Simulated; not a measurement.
Reaction (formal hydrolysis of the As–C bond): `[SiH3]C[AsH][SiH3]` + H₂O → `O[AsH][SiH3]` + `C[SiH3]`

Program: an electronic-structure code. Geometries: PBE0-D4/def2-TZVP. ΔE: electronic, gas phase. CCSD(T)/CBS is the MP2 limit (def2-TZVPP, def2-QZVPP) plus CCSD(T) − MP2 in def2-TZVPP, frozen cores. This one scheme is used for every species. DFT in def2-TZVPP. B3LYP here is the variant with VWN-RPA as its local correlation; programs differ in this. For As outer-core shells are correlated without core-valence functions, which leaves a few kJ/mol of doubt a bond. Scalar relativity is left out up to krypton. Each species was taken in one conformer, which may not be the lowest.

```json
{"level": "PBE-D4", "ΔE (kcal/mol)": "1.3", "difference from CCSD(T)/CBS": "-2.6"}
{"level": "PBE0-D4", "ΔE (kcal/mol)": "2.6", "difference from CCSD(T)/CBS": "-1.3"}
{"level": "B3LYP-D4", "ΔE (kcal/mol)": "0.3", "difference from CCSD(T)/CBS": "-3.6"}
{"level": "B2PLYP", "ΔE (kcal/mol)": "-0.3", "difference from CCSD(T)/CBS": "-4.2"}
{"level": "PBE", "ΔE (kcal/mol)": "-0.5", "difference from CCSD(T)/CBS": "-4.4"}
{"level": "r2SCAN", "ΔE (kcal/mol)": "0.1", "difference from CCSD(T)/CBS": "-3.8"}
{"level": "PBE0", "ΔE (kcal/mol)": "1.0", "difference from CCSD(T)/CBS": "-2.9"}
{"level": "SCS-MP2/def2-TZVPP", "ΔE (kcal/mol)": "2.6", "difference from CCSD(T)/CBS": "-1.3"}
{"level": "CCSD/def2-TZVPP", "ΔE (kcal/mol)": "2.6", "difference from CCSD(T)/CBS": "-1.3"}
{"level": "CCSD(T)/def2-TZVPP", "ΔE (kcal/mol)": "3.2", "difference from CCSD(T)/CBS": "-0.7"}
{"level": "HF/def2-QZVPP", "ΔE (kcal/mol)": "-2.4", "difference from CCSD(T)/CBS": "-6.3"}
{"level": "MP2/def2-QZVPP", "ΔE (kcal/mol)": "5.2", "difference from CCSD(T)/CBS": "1.3"}
{"level": "SCS-MP2/def2-QZVPP", "ΔE (kcal/mol)": "2.8", "difference from CCSD(T)/CBS": "-1.1"}
{"level": "HF/CBS(def2)", "ΔE (kcal/mol)": "-2.5", "difference from CCSD(T)/CBS": "-6.4"}
{"level": "MP2/CBS(def2)", "ΔE (kcal/mol)": "5.6", "difference from CCSD(T)/CBS": "1.7"}
{"level": "CCSD/CBS(def2)", "ΔE (kcal/mol)": "3.3", "difference from CCSD(T)/CBS": "-0.6"}
{"level": "CCSD(T)/CBS", "ΔE (kcal/mol)": "3.9", "difference from CCSD(T)/CBS": "0"}
```

Largest T1 diagnostic among the species: 0.012.

The D4 term adds +2.9 kcal/mol with B3LYP and +1.6 kcal/mol with PBE0; it sums over pairs of atoms, weighted by their polarisabilities, and B3LYP, whose exchange is more repulsive, gets the larger term. In def2-TZVPP, CCSD(T) changes the Hartree–Fock value by +5.3 kcal/mol (the triples alone add +0.6 kcal/mol) and MP2 changes it by +7.0 kcal/mol.

CCSD(T)/CBS has its own doubt, a few kJ/mol and more with outer-core shells, so smaller differences from it don't rank the levels.

Wall-clock times of runs on species here (3 to 13 atoms): CCSD(T)/def2-QZVPP single point, 1.4 s on 2 threads; PBE-D4/def2-TZVPP single point (4 runs), 0.25 to 3.9 s each on 2 to 4 threads; B3LYP-D4/def2-TZVPP single point (4 runs), 0.25 to 9 s each on 2 to 4 threads; PBE0-D4/def2-TZVP relaxation (4 runs), 0.8 to 89 s each on 2 to 4 threads; MP2/def2-QZVPP single point (2 runs), 20 to 43 s each on 2 to 4 threads; CCSD(T)/def2-TZVPP single point (4 runs), 0.3 s to 6.6 min each on 2 to 4 threads. They ran on Arm Neoverse V1 or Arm Neoverse V2 (where recorded). Some hosts were shared, and the program was a development build.
